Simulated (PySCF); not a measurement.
Species: C₇H₄FNO.
SMILES with atom numbers: `[F:1][c:2]1[cH:3][n:4][cH:5][c:6]2[o:7][cH:8][cH:9][c:10]12` (hydrogens: H11 on C3; H12 on C5; H13 on C8; H14 on C9)

Computed at PBE0/pcSseg-1 (PySCF, non-relativistic), with Q(14N) = 0.02044 b, Q(17O) = −0.0256 b: N4, 14N (I = 1): χzz = -5.394 MHz, η = 0.288; O7, 17O (I = 5/2): χzz = -9.314 MHz, η = 0.228.

Task: Where would the pure quadrupole (NQR) lines of 14N at N4 fall for the rigid, isolated species?

Result: From ν± = (3/4)|χ|(1 ± η/3) and ν0 = |χ|η/2: ν+ 4.433 MHz, ν− 3.657 MHz, ν0 0.776 MHz (pyridine-type nitrogen).

Task: Find the zero-field quadrupole resonance frequencies of 17O at O7.

Result: From the eigenvalues of H = χ/[4I(2I − 1)] × [3Iz² − I(I + 1) + η(Ix² − Iy²)], steps between neighbouring levels, labelled as for η = 0: ±1/2↔±3/2 1.474 MHz, ±3/2↔±5/2 2.766 MHz (furan-type oxygen).

In a crystal, neighbours and librations shift these lines. Geometry: GFN2-xTB; no solvent, vibrations or thermal averaging. GFN2-xTB bond lengths can be off by several hundredths of an ångström, more for odd bonds, and the gradients follow them. With so small a basis the couplings can be 20 % off.

Time and hardware: the PBE0/pcSseg-1 NMR shielding run behind this (14 atoms in its input) took 46 s on one thread of Intel Xeon Platinum 8259CL, with a peak memory of 0.84 GiB. The host was shared with other jobs.
